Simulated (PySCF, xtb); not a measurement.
C2H11ClO2Si3, SMILES C[Si](C)(O[SiH3])O[SiH2]Cl.

The structure is a stationary point at PBE0-D3(BJ)/def2-SVP. The structure was generated by enumeration, and PubChem lists no compound with its InChIKey, so it may never have been made. Other conformers were not sampled.

Level of theory: C-PCM-B3LYP/def2-SVP in PySCF 2.14.0.

The values are the electrostatic part of the solvation free energy, E(continuum) − E(gas) at the gas-phase geometry, in a cavity of scaled van der Waals radii (PySCF's table); cavitation and dispersion terms are not included. In vacuum the orbital gap is 8.45 eV. The dipole moment in vacuum is 1.26 D.

Computed values in water (ε = 78.36), tetrahydrofuran (ε = 7.43), chlorobenzene (ε = 5.70):
```json
[
 {"solvent": "water", "ε": "78.36", "ΔG(elec) (kcal/mol)": "-2.0", "dipole (D)": "1.58", "gap (eV)": "8.38"},
 {"solvent": "tetrahydrofuran", "ε": "7.43", "ΔG(elec) (kcal/mol)": "-1.7", "dipole (D)": "1.53", "gap (eV)": "8.39"},
 {"solvent": "chlorobenzene", "ε": "5.70", "ΔG(elec) (kcal/mol)": "-1.6", "dipole (D)": "1.52", "gap (eV)": "8.40"}
]
```

For comparison, GFN2-xTB/ALPB(water) (xtb, at the GFN2-xTB geometry, all terms of that model) gives 0.7 kcal/mol.
